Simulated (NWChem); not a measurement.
```csv
,SMILES,formula,geometry optimised at
A,[Sb]#[Sb],Sb2,PBE0/def2-SVP
B,[AlH],"AlH, singlet",PBE0/def2-SVP
C,F[SiH3],SiH3F,PBE-D3(BJ)/def2-SVP
D,FC1(F)C[C@H]1[SiH3],C3H6F2Si,PBE0/def2-SVP
```

### Question
Rank by static isotropic polarisability, lowest first, as NWChem gives it at PBE/def2-SVP; def2 core potentials past Kr.

### Answer
C (24.2 bohr³), B (39.0 bohr³), D (56.0 bohr³), A (71.0 bohr³)
